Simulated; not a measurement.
Several starts with the same atoms were relaxed. F2H4O2Si2, drawn as O[Si](F)(F)O[SiH3]. Multiplicity 1 throughout.

Atoms are numbered as in this geometry, which each start damages in one way:

```xyz
10

O      2.5539     0.5908    -0.2077
Si     1.0010    -0.0612     0.1216
F      0.7557    -0.0718     1.7922
F      0.9348    -1.6410    -0.4708
O     -0.1899     0.9161    -0.6503
Si    -1.7187     0.2137    -0.2841
H      3.1833    -0.0132     0.2610
H     -1.7935    -1.1588    -0.8101
H     -2.7764     1.0117    -0.9212
H     -1.9501     0.2137     1.1693
```
Charge 0, spin multiplicity 1.

Method: PBE0/def2-TZVP, restricted.

```csv
,start,first stationary point,final structure,point group,ΔE (kcal/mol)
A,all coordinates scaled by 1.20,not proven a minimum,same bonds,Cs,0.0
B,bond Si6-H9 stretched by 0.5 A,very flat minimum,same bonds,Cs,0.0
C,positions of O1 and Si6 exchanged,minimum of the loosely bound pieces,"complex of F2H2OSi2 + H2O (closest contact O···H 1.8 Å), O.O[Si](F)(F)[SiH]",C1,99.3
D,all coordinates scaled by 0.85,very flat minimum,same bonds,Cs,0.0
E,"every atom displaced at random, sigma 0.10 A",very flat minimum,same bonds; against D: another conformation or arrangement,C1,0.0
F,"every atom displaced at random, sigma 0.30 A",very flat minimum,"same bonds; against D: another conformation, F–Si–O–Si torsions 40/76° against 58°",C1,0.0
G,positions of F3 and O5 exchanged,very flat minimum,"same bonds; against D: another conformation, H–O–Si–O torsions 49° against 180°",C1,0.3
```

ΔE is the electronic energy of the final structure above the lowest one found. Bonds are judged by distance (1.2 times the sum of covalent radii, 1.32 for bridging hydrogen, 1.5 where pieces are held stiffly; atoms across a flat four-ring of two O, N, S or halogen bridges, and doubly bridged s-block atoms, are not joined). These are local relaxations, not a global search.
C: Distances between the pieces and their soft modes are only loosely converged.
